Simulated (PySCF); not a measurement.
The 34-electron isoelectronic series, spin-free X2C

All values are computed (PySCF 2.14, energy differences of UHF-based or UKS calculations, no spin-orbit coupling). Each ion has its own even-tempered basis scaled to its charge (22s15p11d5f5g for the first); frozen: [Ne]. Ionisation energies in eV.

| ion | configuration | UHF | MP2 (outer shells) | NIST (with spin-orbit, Breit and QED) |
| --- | --- | --- | --- | --- |
| Nb⁷⁺ | [Ar] 3d10 4s2 4p4 (3P) | 135.76 | 136.90 | 136 ± 2.1 (t) |
| Ru¹⁰⁺ | [Ar] 3d10 4s2 4p4 (3P) | 219.39 | 220.58 | 219.9 ± 2.4 (t) |
| Te¹⁸⁺ | [Ar] 3d10 4s2 4p4 (3P) | 523.11 | 524.39 | 522 ± 3 (t) |
| Nd²⁶⁺ | [Ar] 3d10 4s2 4p4 (3P) | 942.36 | 943.70 | 939 ± 4 (t) |
| Dy³²⁺ | [Ar] 3d10 4s2 4p4 (3P) | 1333.6 | 1335.0 | 1325 ± 4 (t) |
| Lu³⁷⁺ | [Ar] 3d10 4s2 4p4 (3P) | 1711.0 | 1712.5 | 1696 ± 4 (t) |
| Pt⁴⁴⁺ | [Ar] 3d10 4s2 4p4 (3P) | 2319.8 | 2321.3 | 2291 ± 4 (t) |
| Tl⁴⁷⁺ | [Ar] 3d10 4s2 4p4 (3P) | 2610.1 | 2611.7 | 2574 ± 4 (t) |
| Rn⁵²⁺ | [Ar] 3d10 4s2 4p4 (3P) | 3134.2 | 3135.8 | 3082 ± 4 (t) |
| Md⁶⁷⁺ | [Ar] 3d10 4s2 4p4 (3P) | 5022.2 | 5023.8 | 4890 ± 40 (t) |
| Lr⁶⁹⁺ | [Ar] 3d10 4s2 4p4 (3P) | 5311.8 | 5313.5 | 5160 ± 50 (t) |
| Db⁷¹⁺ | [Ar] 3d10 4s2 4p4 (3P) | 5610.3 | 5612.0 | 5450 ± 60 (t) |
| Bh⁷³⁺ | [Ar] 3d10 4s2 4p4 (3P) | 5918.6 | 5920.4 | 5740 ± 90 (t) |
| Mt⁷⁵⁺ | [Ar] 3d10 4s2 4p4 (3P) | 6236.5 | 6238.3 | 6030 ± 100 (t) |

Each ion has its own basis, which adds noise of up to about 0.1 % along the series.

NIST values marked (s) are semi-empirical, (t) theoretical. Open shells are high-spin determinants of the terms that Hund's rules give; for the heavier ions, far from LS coupling, these are not the ground levels.

Spin-orbit coupling of the open shells is absent from the calculated values and included in NIST's; it grows fast with Z.
